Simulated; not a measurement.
Exchange energies: the exact (Fock) value of the Kohn-Sham orbitals and density-functional approximations, in hartree. Species: Ac3+ [Rn]; Lr+ [Rn] 5f14 7s2; Tc+ [Kr] 4d5 5s1; P [Ne] 3s2 3p3; Ac+ [Rn] 7s2. Calculated with a radial shooting solver on a logarithmic mesh with Libxc functionals: non-relativistic Kohn-Sham, PBE, spin-polarised, spherical densities, point nucleus. Every spin shell is full or empty, so the densities are truly spherical. Functionals are evaluated on that one density, not self-consistently.

[
 {"functional": "exact", "Ac3+": "-407.933", "Lr+": "-519.616", "Tc+": "-124.213", "P": "-22.6052", "Ac+": "-408.185"},
 {"functional": "LDA", "Ac3+": "-392.93", "Lr+": "-502.19", "Tc+": "-117.81", "P": "-20.780", "Ac+": "-393.21"},
 {"functional": "B88", "Ac3+": "-408.00", "Lr+": "-520.05", "Tc+": "-124.27", "P": "-22.606", "Ac+": "-408.28"},
 {"functional": "PBEsol", "Ac3+": "-400.71", "Lr+": "-511.37", "Tc+": "-121.26", "P": "-21.809", "Ac+": "-400.99"},
 {"functional": "PW91", "Ac3+": "-407.92", "Lr+": "-519.97", "Tc+": "-124.22", "P": "-22.581", "Ac+": "-408.21"},
 {"functional": "OPTX", "Ac3+": "-415.94", "Lr+": "-531.16", "Tc+": "-125.55", "P": "-22.612", "Ac+": "-416.21"},
 {"functional": "SOGGA", "Ac3+": "-400.68", "Lr+": "-511.34", "Tc+": "-121.24", "P": "-21.799", "Ac+": "-400.97"},
 {"functional": "G96", "Ac3+": "-409.67", "Lr+": "-522.26", "Tc+": "-124.64", "P": "-22.621", "Ac+": "-409.95"},
 {"functional": "EV93", "Ac3+": "-405.53", "Lr+": "-516.83", "Tc+": "-123.99", "P": "-22.910", "Ac+": "-405.81"},
 {"functional": "revTPSS", "Ac3+": "-404.11", "Lr+": "-515.18", "Tc+": "-123.13", "P": "-22.511", "Ac+": "-404.38"},
 {"functional": "MVS", "Ac3+": "-408.03", "Lr+": "-519.85", "Tc+": "-124.29", "P": "-22.563", "Ac+": "-408.25"}
]

Time and hardware: 5 timed runs behind this needed 0.21 to 0.52 s of wall time each (median 0.44 s), on one thread (processor not recorded).
